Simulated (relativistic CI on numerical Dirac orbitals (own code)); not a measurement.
# One change at a time: Bh²⁹⁺

Base calculation: Dirac-Coulomb-Breit CI, KLI orbitals optimised for each configuration, model QED, unscaled Slater integrals.

Configurations in the expansion (outside the closed core [Kr] 4d10 4f14): 5s2 5p6 5d10, 5s2 5p6 5d9 5f, 5s2 5p6 5d9 6s, 5s2 5p6 5d9 5g, 5s2 5p5 5d10 5f, 5s2 5p6 5d9 6p, 5s2 5p5 5d10 5g, 5s 5p6 5d10 5f, 5s2 5p6 5d9 6d, 5s2 5p5 5d10 6s, 5s2 5p6 5d9 7s, 5s2 5p6 5d9 6f, 5s 5p6 5d10 5g, 5s2 5p5 5d10 6p, 5s2 5p6 5d9 7p, 5s2 5p6 5d9 6g, 5s2 5p6 5d9 7d, 5p6 5d10 5f2, 5p6 5d9 5f3, 5p6 5d9 5f2 6s, 5p6 5d9 5f2 5g, 5p5 5d10 5f3, 5p6 5d9 5f2 6p, 5p5 5d10 5f2 5g. Double excitations out of closed p, d and f shells are left out; levels of such configurations are missing from the list, as are those of other unlisted configurations, and high levels can miss mixing partners. These lack a partner that the ground configuration has and come out too high: 5s2 5p6 5d9 6d, 5s2 5p5 5d10 6s, 5s2 5p6 5d9 7s, 5s2 5p6 5d9 6f, 5s2 5p5 5d10 6p.

Variants: (1) P86 correlation estimate; (2) QED terms removed. Shifts of the energy above 5s2 5p6 5d10 1S_0, in cm⁻¹, for the lowest level and the first level of each name with at least 55 % of one term (blank where a level changes its place among those of its configuration and J or its character, or is not in the variant):

| Level | Base | Δ(1) | Δ(2) |
| --- | --- | --- | --- |
| 5s2 5p6 5d10 1S_0 | 0 | 0 | 0 |
| 5s2 5p6 5d9 5f 3P°_0 | 1401639 | +1622 | +314 |
| 5s2 5p6 5d9 5f 3P°_1 | 1420255 | +1623 | +296 |
| 5s2 5p6 5d9 5f 3H°_5 | 1444940 | +1624 | +313 |
| 5s2 5p6 5d9 5f 3F°_3 | 1464978 | +1625 | +305 |
| 5s2 5p6 5d9 5f 3H°_6 | 1483420 | +1624 | +134 |
| 5s2 5p6 5d9 5f 3F°_4 | 1513991 | +1623 | +134 |
| 5s2 5p6 5d9 5f 3G°_5 | 1525322 | +1623 | +133 |
| 5s2 5p6 5d9 5f 3D°_1 | 1571087 | +1627 | +64 |
| 5s2 5p6 5d9 6s 3D_3 | 1574502 | +9243 | -5364 |
| 5s2 5p6 5d9 6s 1D_2 | 1585110 | +9242 | -5346 |
| 5s2 5p6 5d9 5f 3H°_4 | 1657692 | +1623 | -95 |
| 5s2 5p6 5d9 5f 3G°_3 | 1701885 | +1623 | -103 |
| 5s2 5p6 5d9 6s 3D_1 | 1794564 | +9242 | -5782 |

At this charge energies of transitions that change n are usually good to better than 1 %, and those within a shell (Δn = 0) to a few per cent.

Ionisation energy from the two ground configurations alone: base 933.691 eV; P86 correlation estimate 935.811 eV. The NIST ASD value (theoretical) is 934 eV.

LS names give the leading component of a level, which can be under half, so a name can repeat, a term be missing and a line seem to break the LS rules.

Run times: 3 timed runs behind this needed 4 to 5 s of wall time each, on one thread of Arm Neoverse V1. The hosts were shared, so the times are rough.
